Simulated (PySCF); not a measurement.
A series of related molecules.

All values: CAM-B3LYP/def2-SVPD (PySCF) at GFN2-xTB geometries, gas phase, one conformer each. Core orbitals are frozen in the response; Δα² is half the sum of the squared differences of the principal polarisabilities.

Question: Rank by HOMO–LUMO gap, highest first.
A. `C/C(F)=C/C(F)(F)[SiH2]F`
B. `C[SiH2]/C(F)=C/C(F)(F)F`
C. `C/C(F)=C\C(F)(F)F`
D. `F/C(=C\C(F)(F)F)CCl`
E. `C/C(F)=C/C(F)(F)CF`

Answer: E (10.26 eV), D (10.11 eV), C (9.97 eV), B (9.72 eV), A (9.57 eV).

Question: Rank by dipole moment, highest first.
A. `C/C(F)=C\C(F)(F)F`
B. `[CH3:1]/[C:2]([F:3])=[CH:4]\[CH2:5][C:6]([F:7])([F:8])[F:9]` with C2–C4–C5–C6 -109°
C. `[CH3:1]/[C:2]([F:3])=[CH:4]/[C:5]([F:6])([F:7])[SiH2:8][F:9]` with C2–C4–C5–F6 167°, C4–C5–Si8–F9 29°
D. `F/C([SiH3])=C\C(F)(F)F`
E. `[F:1]/[C:2](=[CH:3]\[C:4]([F:5])([F:6])[F:7])[CH2:8][Cl:9]` with F1–C2–C8–Cl9 179°
F. `[CH3:1][SiH2:2]/[C:3]([F:4])=[CH:5]/[C:6]([F:7])([F:8])[F:9]` with C1–Si2–C3–F4 64°

Answer: F (4.12 D), D (3.81 D), E (2.98 D), B (2.65 D), C (2.14 D), A (1.78 D).

Question: Rank by polarisability anisotropy Δα, highest first.
A. `[F:1]/[C:2](=[CH:3]\[C:4]([F:5])([F:6])[F:7])[CH2:8][Cl:9]` with F1–C2–C8–Cl9 179°
B. `[CH3:1][SiH2:2]/[C:3]([F:4])=[CH:5]/[C:6]([F:7])([F:8])[F:9]` with C1–Si2–C3–F4 64°
C. `C/C(F)=C\C(F)(F)F`
D. `[CH3:1]/[C:2]([F:3])=[CH:4]/[C:5]([F:6])([F:7])[CH2:8][F:9]` with C2–C4–C5–F6 -123°, C4–C5–C8–F9 180°

Answer: B (4.36 Å³), D (3.83 Å³), A (3.47 Å³), C (3.21 Å³).

All values together:

```
                 SMILES                         change   formula  μ (D)  HOMO (eV)  LUMO (eV)  α (Å³)  Δα (Å³)  electrons  α per electron (Å³)
      C/C(F)=C\C(F)(F)F                         parent    C4H4F4   1.78      -9.62       0.35    7.78     3.21         64                0.122
C[SiH2]/C(F)=C/C(F)(F)F  SiH2 inserted into a C-C bond  C4H6F4Si   4.12      -9.77      -0.05   11.71     4.36         80                0.146
C/C(F)=C/C(F)(F)[SiH2]F  SiH2 inserted into a C-F bond  C4H6F4Si   2.14      -9.28       0.29   11.14     3.76         80                0.139
 F/C([SiH3])=C\C(F)(F)F               C replaced by Si  C3H4F4Si   3.81      -9.91      -0.15    9.97     4.17         72                0.138
     C/C(F)=C/C(F)(F)CF   CH2 inserted into a C-F bond    C5H6F4   4.73      -9.63       0.63    9.55     3.83         72                0.133
     C/C(F)=C\CC(F)(F)F   CH2 inserted into a C-C bond    C5H6F4   2.65      -8.95       1.04    9.54     3.78         72                0.132
    F/C(=C\C(F)(F)F)CCl          H on C replaced by Cl  C4H3ClF4   2.98     -10.00       0.11    9.67     3.47         80                0.121
```

Conformers: `[CH3:1][SiH2:2]/[C:3]([F:4])=[CH:5]/[C:6]([F:7])([F:8])[F:9]` with C1–Si2–C3–F4 64°; `[CH3:1]/[C:2]([F:3])=[CH:4]/[C:5]([F:6])([F:7])[SiH2:8][F:9]` with C2–C4–C5–F6 167°, C4–C5–Si8–F9 29°; `[CH3:1]/[C:2]([F:3])=[CH:4]/[C:5]([F:6])([F:7])[CH2:8][F:9]` with C2–C4–C5–F6 -123°, C4–C5–C8–F9 180°; `[CH3:1]/[C:2]([F:3])=[CH:4]\[CH2:5][C:6]([F:7])([F:8])[F:9]` with C2–C4–C5–C6 -109°; `[F:1]/[C:2](=[CH:3]\[C:4]([F:5])([F:6])[F:7])[CH2:8][Cl:9]` with F1–C2–C8–Cl9 179°.

Question: Give the shifts from the parent, `C/C(F)=C\C(F)(F)F`.

Answer: 
```
                 SMILES  change in μ (D)  change in HOMO (eV)  change in LUMO (eV)  change in mean α (Å³)
C[SiH2]/C(F)=C/C(F)(F)F            +2.34                -0.15                -0.40                  +3.93
C/C(F)=C/C(F)(F)[SiH2]F            +0.36                +0.34                -0.06                  +3.36
 F/C([SiH3])=C\C(F)(F)F            +2.03                -0.29                -0.50                  +2.19
     C/C(F)=C/C(F)(F)CF            +2.95                -0.01                +0.28                  +1.77
     C/C(F)=C\CC(F)(F)F            +0.87                +0.67                +0.69                  +1.76
    F/C(=C\C(F)(F)F)CCl            +1.20                -0.38                -0.24                  +1.89
```

Question: How closely does the mean polarisability follow the number of electrons in this set?

Answer: The correlation coefficient is 0.86; α per electron runs from 0.121 to 0.146 Å³.

Time and hardware: 7 timed runs behind this (TDDFT CAM-B3LYP/def2-SVPD; inputs of 12 to 15 atoms) took 69 s to 2.4 min of wall time each (median 1.7 min), on one thread of Arm Neoverse N1 or Arm Neoverse V1. The hosts were shared with other jobs, which can slow a run.
